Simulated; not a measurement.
Species: Es. Configuration: [Rn] 5f11 7s2.

Method: non-relativistic Kohn-Sham, TPSS, spin-polarised, spherical densities, point nucleus; open shells are filled with parallel spins first (spin-orbit coupling, left out, can overturn this in heavy ions); meta-GGA in the generalised Kohn-Sham scheme; relativity is left out, which matters for an element this heavy; computed with a radial shooting solver on a logarithmic mesh with Libxc functionals.

Energy parts (hartree):
part                       energy
total                 -30549.0395
kinetic                30543.3169
electron-nucleus      -72498.2387
Hartree                11896.7238
exchange-correlation    -490.8415

Orbitals (lengths in bohr, moments of r in powers of bohr; r(90%) holds 90 % of the orbital's charge):
[
 {"orbital": "1s up", "occ.": "1", "eigenvalue (hartree)": "-4301.192", "<r^2>": "0.0003111", "<1/r>": "98.46", "<r>": "0.01526", "r(90%)": "0.0271"},
 {"orbital": "1s down", "occ.": "1", "eigenvalue (hartree)": "-4301.192", "<r^2>": "0.0003111", "<1/r>": "98.46", "<r>": "0.01526", "r(90%)": "0.0271"},
 {"orbital": "2s up", "occ.": "1", "eigenvalue (hartree)": "-756.9302", "<r^2>": "0.004752", "<1/r>": "23.42", "<r>": "0.06370", "r(90%)": "0.0975"},
 {"orbital": "2s down", "occ.": "1", "eigenvalue (hartree)": "-756.9294", "<r^2>": "0.004752", "<1/r>": "23.42", "<r>": "0.06370", "r(90%)": "0.0975"},
 {"orbital": "2p up", "occ.": "3", "eigenvalue (hartree)": "-734.0060", "<r^2>": "0.003483", "<1/r>": "23.47", "<r>": "0.05368", "r(90%)": "0.0865"},
 {"orbital": "2p down", "occ.": "3", "eigenvalue (hartree)": "-734.0055", "<r^2>": "0.003483", "<1/r>": "23.47", "<r>": "0.05368", "r(90%)": "0.0865"},
 {"orbital": "3s up", "occ.": "1", "eigenvalue (hartree)": "-195.2323", "<r^2>": "0.02830", "<1/r>": "9.286", "<r>": "0.1577", "r(90%)": "0.229"},
 {"orbital": "3s down", "occ.": "1", "eigenvalue (hartree)": "-195.2116", "<r^2>": "0.02830", "<1/r>": "9.286", "<r>": "0.1577", "r(90%)": "0.229"},
 {"orbital": "3p up", "occ.": "3", "eigenvalue (hartree)": "-183.8635", "<r^2>": "0.02573", "<1/r>": "9.252", "<r>": "0.1493", "r(90%)": "0.222"},
 {"orbital": "3p down", "occ.": "3", "eigenvalue (hartree)": "-183.8447", "<r^2>": "0.02573", "<1/r>": "9.252", "<r>": "0.1493", "r(90%)": "0.222"},
 {"orbital": "3d up", "occ.": "5", "eigenvalue (hartree)": "-162.6958", "<r^2>": "0.01933", "<1/r>": "9.211", "<r>": "0.1290", "r(90%)": "0.198"},
 {"orbital": "3d down", "occ.": "5", "eigenvalue (hartree)": "-162.6820", "<r^2>": "0.01933", "<1/r>": "9.211", "<r>": "0.1290", "r(90%)": "0.198"},
 {"orbital": "4s up", "occ.": "1", "eigenvalue (hartree)": "-51.02809", "<r^2>": "0.1238", "<1/r>": "4.271", "<r>": "0.3319", "r(90%)": "0.471"},
 {"orbital": "4s down", "occ.": "1", "eigenvalue (hartree)": "-51.02303", "<r^2>": "0.1238", "<1/r>": "4.271", "<r>": "0.3319", "r(90%)": "0.471"},
 {"orbital": "4p up", "occ.": "3", "eigenvalue (hartree)": "-45.63459", "<r^2>": "0.1233", "<1/r>": "4.197", "<r>": "0.3302", "r(90%)": "0.474"},
 {"orbital": "4p down", "occ.": "3", "eigenvalue (hartree)": "-45.62836", "<r^2>": "0.1233", "<1/r>": "4.197", "<r>": "0.3301", "r(90%)": "0.474"},
 {"orbital": "4d up", "occ.": "5", "eigenvalue (hartree)": "-35.56816", "<r^2>": "0.1202", "<1/r>": "4.056", "<r>": "0.3238", "r(90%)": "0.476"},
 {"orbital": "4d down", "occ.": "5", "eigenvalue (hartree)": "-35.55893", "<r^2>": "0.1202", "<1/r>": "4.056", "<r>": "0.3238", "r(90%)": "0.476"},
 {"orbital": "4f up", "occ.": "7", "eigenvalue (hartree)": "-21.53229", "<r^2>": "0.1082", "<1/r>": "3.846", "<r>": "0.3056", "r(90%)": "0.467"},
 {"orbital": "4f down", "occ.": "7", "eigenvalue (hartree)": "-21.51546", "<r^2>": "0.1081", "<1/r>": "3.846", "<r>": "0.3056", "r(90%)": "0.467"},
 {"orbital": "5s up", "occ.": "1", "eigenvalue (hartree)": "-11.09178", "<r^2>": "0.5055", "<1/r>": "2.021", "<r>": "0.6731", "r(90%)": "0.946"},
 {"orbital": "5s down", "occ.": "1", "eigenvalue (hartree)": "-11.02828", "<r^2>": "0.5046", "<1/r>": "2.023", "<r>": "0.6724", "r(90%)": "0.945"},
 {"orbital": "5p up", "occ.": "3", "eigenvalue (hartree)": "-8.90900", "<r^2>": "0.5449", "<1/r>": "1.932", "<r>": "0.6973", "r(90%)": "0.988"},
 {"orbital": "5p down", "occ.": "3", "eigenvalue (hartree)": "-8.84196", "<r^2>": "0.5439", "<1/r>": "1.935", "<r>": "0.6966", "r(90%)": "0.988"},
 {"orbital": "5d up", "occ.": "5", "eigenvalue (hartree)": "-5.04392", "<r^2>": "0.6583", "<1/r>": "1.736", "<r>": "0.7619", "r(90%)": "1.10"},
 {"orbital": "5d down", "occ.": "5", "eigenvalue (hartree)": "-4.97044", "<r^2>": "0.6575", "<1/r>": "1.738", "<r>": "0.7613", "r(90%)": "1.10"},
 {"orbital": "5f up", "occ.": "7", "eigenvalue (hartree)": "-0.51614", "<r^2>": "1.330", "<1/r>": "1.264", "<r>": "1.048", "r(90%)": "1.66"},
 {"orbital": "5f down", "occ.": "4", "eigenvalue (hartree)": "-0.44454", "<r^2>": "1.376", "<1/r>": "1.254", "<r>": "1.061", "r(90%)": "1.69"},
 {"orbital": "6s up", "occ.": "1", "eigenvalue (hartree)": "-1.45150", "<r^2>": "2.645", "<1/r>": "0.8354", "<r>": "1.538", "r(90%)": "2.19"},
 {"orbital": "6s down", "occ.": "1", "eigenvalue (hartree)": "-1.40992", "<r^2>": "2.690", "<1/r>": "0.8268", "<r>": "1.551", "r(90%)": "2.21"},
 {"orbital": "6p up", "occ.": "3", "eigenvalue (hartree)": "-0.86077", "<r^2>": "3.414", "<1/r>": "0.7336", "<r>": "1.740", "r(90%)": "2.52"},
 {"orbital": "6p down", "occ.": "3", "eigenvalue (hartree)": "-0.82923", "<r^2>": "3.493", "<1/r>": "0.7240", "<r>": "1.759", "r(90%)": "2.55"},
 {"orbital": "7s up", "occ.": "1", "eigenvalue (hartree)": "-0.12283", "<r^2>": "24.92", "<1/r>": "0.2595", "<r>": "4.703", "r(90%)": "6.86"},
 {"orbital": "7s down", "occ.": "1", "eigenvalue (hartree)": "-0.12052", "<r^2>": "25.39", "<1/r>": "0.2569", "<r>": "4.747", "r(90%)": "6.92"}
]

The highest occupied level is 7s down at -3.280 eV. The electron density at the nucleus is 7.022e+05 e/bohr^3.

The calculation behind this took 0.3 s of wall time on one thread (processor not recorded).
